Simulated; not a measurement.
All-electron atom: Md LXVI in [Kr] (the NIST ground configuration). All-electron calculation, Dirac Kohn-Sham, LDA (Slater exchange, Perdew-Wang correlation), spin-unpolarised, spherical densities, finite nucleus; Fermi nuclear charge, rms radius 5.89 fm (estimated from 0.836 A^(1/3) + 0.57 fm). Program: a radial shooting solver on a logarithmic mesh with Libxc functionals.

Unscreened Slater integrals over Kohn-Sham orbitals (hartree). Large and small components are both included. Empty in this configuration: 4d3/2.

integral           value
F0(4p3/2,4p3/2)   3.2725
F2(4p3/2,4p3/2)   1.6764
F0(4p3/2,4p1/2)   3.4381
G2(4p3/2,4p1/2)   1.6083
F0(4p3/2,4s1/2)   3.4030
G1(4p3/2,4s1/2)   2.1792
F0(4p3/2,3d5/2)   4.1423
F2(4p3/2,3d5/2)   1.2239
G1(4p3/2,3d5/2)  0.38741
G3(4p3/2,3d5/2)  0.39716
F0(4p3/2,4d3/2)   3.3508
F2(4p3/2,4d3/2)   1.6755
G1(4p3/2,4d3/2)   1.9831
G3(4p3/2,4d3/2)   1.2896
F0(4p1/2,4p1/2)   3.6500
F0(4p1/2,4s1/2)   3.6024
G1(4p1/2,4s1/2)   2.3520
F0(4p1/2,3d5/2)   4.5178
G3(4p1/2,3d5/2)  0.47496
F0(4p1/2,4d3/2)   3.5402
G1(4p1/2,4d3/2)   2.2447
F0(4s1/2,4s1/2)   3.5612
F0(4s1/2,3d5/2)   4.4151
G2(4s1/2,3d5/2)  0.45002
F0(4s1/2,4d3/2)   3.4996
G2(4s1/2,4d3/2)   1.7066
F0(3d5/2,3d5/2)   7.3954
F2(3d5/2,3d5/2)   3.8086
F4(3d5/2,3d5/2)   2.4601
F0(3d5/2,4d3/2)   4.3674
F2(3d5/2,4d3/2)   1.3787
G2(3d5/2,4d3/2)  0.53139
G4(3d5/2,4d3/2)  0.42722
F0(4d3/2,4d3/2)   3.4538
F2(4d3/2,4d3/2)   1.7328

Time and hardware: the run behind this needed 0.11 s of wall time on one thread (processor not recorded).
